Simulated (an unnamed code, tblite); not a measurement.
Removing and adding an electron: cyclo-(Cl2SnNMe)2 (C₂H₆Cl₄N₂Sn₂). The state is a singlet with charge 0. Geometry: r2SCAN-D4/def2-SVP. The unnamed code, gas phase; energy differences of separate SCF runs; the oxidised species was run as a doublet alone; the reduced species was run as a doublet alone.

| atom | x (Å) | y (Å) | z (Å) |
| --- | --- | --- | --- |
| Sn1 | 0.323 | 1.308 | 0.684 |
| Cl2 | 2.342 | 2.441 | 0.272 |
| Cl3 | -0.811 | 2.648 | 2.232 |
| N4 | 0.417 | -0.685 | 1.131 |
| C5 | 1.228 | -1.401 | 2.096 |
| Sn6 | -0.433 | -1.307 | -0.620 |
| Cl7 | -2.342 | -2.645 | -0.409 |
| Cl8 | 0.930 | -2.443 | -2.164 |
| N9 | -0.770 | 0.686 | -0.928 |
| C10 | -1.194 | 1.400 | -2.115 |
| H11 | 2.278 | -1.547 | 1.780 |
| H12 | 1.238 | -0.867 | 3.062 |
| H13 | 0.796 | -2.396 | 2.299 |
| H14 | -2.025 | 0.868 | -2.609 |
| H15 | -1.585 | 2.397 | -1.846 |
| H16 | -0.392 | 1.543 | -2.864 |

In the def2 sets Sn takes a core potential; there is no spin–orbit coupling. The xTB rows come from tblite. Single mean-field runs in def2-TZVP are fitted with def2-universal-jkfit.

| level | −HOMO (eV) | vertical IE (eV) | −LUMO (eV) | vertical EA (eV) | HOMO–LUMO gap (eV) | IE − EA (eV) | remarks |
| --- | --- | --- | --- | --- | --- | --- | --- |
| GFN2-xTB | 10.65 | 13.04 | 9.77 | 7.88 | 0.88 | 5.16 | – |
| LDA (SPW92)/def2-TZVP | 5.95 | 8.40 | 4.26 | 2.16 | 1.69 | 6.24 | – |
| PBE-D4/def2-TZVP | 5.80 | 8.23 | 3.96 | 1.92 | 1.84 | 6.31 | HOMO above zero (-1 doublet) |

Estimate the rows for GFN1-xTB, PBE0-D4/def2-TZVP.


```tsv
level	−HOMO (eV)	vertical IE (eV)	−LUMO (eV)	vertical EA (eV)	HOMO–LUMO gap (eV)	IE − EA (eV)
GFN1-xTB	10.96	13.25	9.63	7.76	1.33	5.49
PBE0-D4/def2-TZVP	7.16	8.58	3.14	1.75	4.02	6.82
```

Relaxing the reduced species (r2SCAN-D4/def2-SVP) changes its energy by -0.52 eV at PBE-D4/def2-TZVP, so the adiabatic electron affinity to this nearest minimum is 2.44 eV. At PBE0-D4/def2-TZVP it is 2.20 eV.     A HOMO above zero means that the electron is unbound at that level or that self-interaction error raises the level; the energy of removing that electron tells which. Raw xTB energy differences between charge states are shifted by several eV; the methods need an empirical correction for them. Sets without diffuse functions give affinities that are too small.

Cost: timed runs behind this (inputs of 16 atoms), wall time on AMD EPYC 7R13: PBE-D4/def2-TZVP single point in the unnamed code (4 runs), 4.5 to 9.5 s each on one NVIDIA H100 GPU, with 2 threads; PBE0-D4/def2-TZVP single point in the unnamed code (3 runs), 4.9 to 12 s each on one NVIDIA H100 GPU, with 2 threads. The hosts and some GPUs were shared, and the unnamed code was a development build.
